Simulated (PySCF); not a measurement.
The aim was a calculation of CH6AlO4Si, doublet, geometry from GFN2-xTB (such geometries of metal compounds can be far from the true shape) (the spin is typed, not shown lowest) with MP2/STO-3G in PySCF.

Input for PySCF:
```python
from pyscf import gto, scf, mp

mol = gto.M(
    atom='''
Al   -0.855922    1.614035    1.172263
C    -2.884066    1.744809    1.238651
H    -3.344572    0.872866    1.710662
H    -3.329378    1.847849    0.245586
H    -3.171159    2.622975    1.821002
O     0.009935    0.450993    0.327011
Si    0.767371   -0.730011   -0.524376
O     0.592605   -2.150064    0.233932
O     2.344548   -0.388112   -0.655968
O     0.128881   -0.842499   -2.008105
H    -0.264083   -2.565484    0.221800
H     2.884467   -0.427051    0.127570
H     0.305172   -0.144860   -2.631644
''',
    basis='sto-3g',
    charge=0,
    spin=2,
    verbose=4,
)

mf = scf.UHF(mol)
mf.kernel()

pt = mp.MP2(mf)
pt.kernel()
print('E(MP2) = %.10f' % pt.e_tot)
```

What the program printed (banner, timings and long lists left out):

```
Traceback (most recent call last):
  File "input.py", line 3, in <module>
  File "site-packages/pyscf/gto/mole.py", line 119, in M
  File "site-packages/pyscf/gto/mole.py", line 2604, in build
  File "site-packages/pyscf/gto/mole.py", line 2392, in nelec
RuntimeError: Electron number 71 and spin 2 are not consistent
Note mol.spin = 2S = Nalpha - Nbeta, not 2S+1
```

Question: What went wrong, and how is it mended?

Answer: spin was given the multiplicity 2S+1, but PySCF reads 2S. The program stops before any SCF cycle: `RuntimeError: Electron number 71 and spin 2 are not consistent`. Mend: spin=1.
```diff
     charge=0,
-    spin=2,
+    spin=1,
 )
```
The mended run converges to -861.20855 Eh.
